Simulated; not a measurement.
```yaml
crystal:
  periodic: [false, false, false]
  atoms:
    - {symbol: Si, position_ang: [0.290514, -0.066261, 0.494247]}
    - {symbol: C, position_ang: [0.355100, -0.322503, 2.319962]}
    - {symbol: C, position_ang: [-0.125597, -1.434098, 2.912238]}
    - {symbol: H, position_ang: [0.801536, 0.483963, 2.926586]}
    - {symbol: H, position_ang: [-0.579238, -2.250008, 2.325646]}
    - {symbol: H, position_ang: [-0.088159, -1.570264, 4.006781]}
    - {symbol: O, position_ang: [1.817929, 0.203485, -0.230559]}
    - {symbol: C, position_ang: [2.571205, 1.250436, 0.208491]}
    - {symbol: C, position_ang: [3.851433, 1.392290, -0.570982]}
    - {symbol: O, position_ang: [2.213538, 1.965852, 1.126683]}
    - {symbol: H, position_ang: [4.449350, 2.227202, -0.167532]}
    - {symbol: H, position_ang: [3.616079, 1.571991, -1.639172]}
    - {symbol: H, position_ang: [4.427488, 0.446807, -0.525591]}
    - {symbol: O, position_ang: [-0.626755, 1.277127, -0.014842]}
    - {symbol: C, position_ang: [-1.988831, 1.204646, -0.006037]}
    - {symbol: C, position_ang: [-2.616048, 2.414476, -0.642545]}
    - {symbol: O, position_ang: [-2.583530, 0.245769, 0.450158]}
    - {symbol: H, position_ang: [-3.710653, 2.391254, -0.505256]}
    - {symbol: H, position_ang: [-2.372878, 2.404208, -1.724742]}
    - {symbol: H, position_ang: [-2.184317, 3.342649, -0.220664]}
    - {symbol: O, position_ang: [-0.220432, -1.536010, -0.183711]}
    - {symbol: C, position_ang: [-0.774173, -1.662467, -1.429362]}
    - {symbol: C, position_ang: [-1.318802, -3.049924, -1.645084]}
    - {symbol: O, position_ang: [-0.819022, -0.748354, -2.225605]}
    - {symbol: H, position_ang: [-1.643560, -3.170143, -2.692786]}
    - {symbol: H, position_ang: [-2.182866, -3.201188, -0.966222]}
    - {symbol: H, position_ang: [-0.559311, -3.810943, -1.380059]}
basis:
  gaussian: {orbitals: def2-TZVP}
magnetization: {spin_polarized: true, initial_magnetization: 2}
hamiltonian: {xc: pbe0, dispersion: d4}
scf: {omitted_lower_state_checks: [starts]}
output: {orbitals: {seedname: orbitals}}
```

```sh
$ dft run in.yaml --threads 4 --pin off --events-out ev --progress --plain --max-ram 6963MiB
```

Task: Does this run fit into the memory that it is given?

Result: No. It has 543 basis functions, and the program plans for 9 GiB where 7 GiB are given.

The PBE0-D4/def2-TZVP single point behind this (27 atoms in its input) lasted 12 s of wall time on 4 threads of Arm Neoverse V2. The host was shared, and the program was a development build.
